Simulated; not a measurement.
Born–Oppenheimer molecular dynamics of C2H7AlFN (12 atoms, charge 0, multiplicity 1). It starts from a relaxed structure.

Theory: RKS PBE-D4/6-31G.

```json
{
  "ensemble": "NVT, Langevin thermostat",
  "time step": "0.5 fs",
  "steps asked": "83",
  "set temperature": "400 K",
  "friction": "0.01 /fs",
  "seed": "916961"
}
```

First frame:

```xyz
12
Properties=species:S:1:pos:R:3
C -1.242 0.496 0.819
C 0.075 0.068 0.274
N 1.150 0.211 1.023
F -0.445 0.442 -2.625
Al 0.398 -0.732 -1.624
H -1.216 0.964 1.822
H -1.917 -0.379 0.840
H -1.698 1.193 0.092
H 2.059 -0.049 0.622
H 1.144 0.587 1.981
H -0.278 -2.219 -1.588
H 2.046 -0.639 -1.601
```

Question: What does the run give?

Answer: The run went to its last step.

- steps done: 83
- time covered: 41.5 fs
- mean temperature over the second half: 270 K
- spread of the potential energy over the second half: 4.1 meV per atom
- mean potential energy of the second half above the start: 28.9 meV per atom

The mean temperature of the second half is 32 % below the set value. A run of 0.042 ps of so small a system gives no equilibrium averages. Limits of this set-up: no polarisation functions.

Question: What happens to the structure?

Answer: The same pairs are bonded in the first frame and the last. Pairs count as bonded within 1.25 times the sum of covalent radii (0.12 Å more for H–H). This is one draw of velocities; another would differ in detail.

Question: How do temperature and energy run in time?

Answer: 
```tsv
time (fs)	T (K)	potential energy less start (eV)
0	367	0.000
3.5	238	0.187
7	188	0.279
10.5	236	0.214
14	197	0.314
17.5	215	0.349
21	274	0.228
24.5	198	0.416
28	211	0.400
31.5	315	0.275
35	242	0.414
38.5	327	0.353
```

The run took 6.3 min on 1 thread of Intel(R) Xeon(R) Platinum 8259CL CPU @ 2.50GHz (Skylake/Cascade Lake), on a shared host, peak memory 0.14 GiB.
